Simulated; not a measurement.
`[SiH3][CH](S)[GaH2]` + H₂ → `S[CH2][GaH2]` + SiH₄ at 298.15 K and 1 bar (hydrogenolysis of a C–Si bond).

Computed with an electronic-structure code on PBE0-D4/def2-TZVP structures; ΔE is electronic, products minus reactants. CCSD(T)/CBS adds triple-zeta CCSD(T) − MP2 to the extrapolated MP2 energy (def2 sets, frozen cores). This one scheme is used for every species. For Ga outer-core shells are correlated without core-valence functions, which leaves a few kJ/mol of doubt a bond. Scalar relativity is left out up to krypton. Each species was taken in one conformer, which may not be the lowest. Close contacts that the SMILES don't draw, and that count in the energies: Ga···S 2.58 Å in `[SiH3][CH](S)[GaH2]`; Ga···S 2.62 Å in `S[CH2][GaH2]`.

| species | CCSD(T)/CBS energy (Eh) | H − E (kJ/mol) | S (J/(mol·K)) |
| --- | --- | --- | --- |
| `[SiH3][CH](S)[GaH2]` | -2653.03902 | 193.2 | 363.7 |
| H₂ | -1.17544 | 35.1 | 130.4 |
| `S[CH2][GaH2]` | -2362.75499 | 147.3 | 311.2 |
| SiH₄ | -291.46306 | 92.1 | 204.8 |

H − E and S are ideal-gas, rigid-rotor, harmonic terms from PBE0-D4/def2-TZVP, for one conformer and one mirror image of each species. For small species the MP2-based limit differs from directly extrapolated CCSD(T) by up to some mEh (0.8 for H₂); such offsets cancel only in part. 1 Eh = 2625.50 kJ/mol, R = 8.31446 J/(mol·K).

Problem. By hand: ΔE, ΔH, ΔS and ΔG.

Solution. ΔE = (-2362.75499) + (-291.46306) − (-2653.03902) − (-1.17544) = -0.00359 Eh = -9.4 kJ/mol. Δ(H − E) = 147.3 + 92.1 − 193.2 − 35.1 = 11.1, so ΔH = 1.7 kJ/mol. ΔS = 311.2 + 204.8 − 363.7 − 130.4 = 21.9 J/(mol·K). ΔG = 1.7 − 298.15 × (21.9)/1000 = -4.8 kJ/mol.

Problem. By hand: the equilibrium constant, and the temperature at which ΔG would vanish if ΔH and ΔS stayed fixed.

Solution. log₁₀ K = −ΔG/(RT ln 10) = 0.8. ΔG = 0 at ΔH/ΔS = 78 K, though so small a ΔH makes that figure unsure.

TΔS isn't small against ΔH here. The sign of ΔG lies within the doubt. A doubt of 5 kJ/mol in ΔE shifts log₁₀ K by 0.9 here. Other conformers and mirror images would add mixing entropy, several J/(mol·K) or more a flexible species. These are equilibria of isolated gas molecules and say nothing of rates. Largest T1 diagnostic: 0.013 (customary marks: 0.02 for closed shells, 0.045 for open ones).

Wall times of runs on species here (2 to 11 atoms): PBE0-D4/def2-TZVP relaxation (4 runs), 0.15 to 24 s each; PBE0-D4/def2-TZVP vibrational analysis (4 runs), 0.15 s to 1.7 min each. They ran on 2 to 4 threads of Arm Neoverse V2 or Intel Xeon 6975P-C (where recorded). Some hosts were shared with other jobs. The program was a development build.
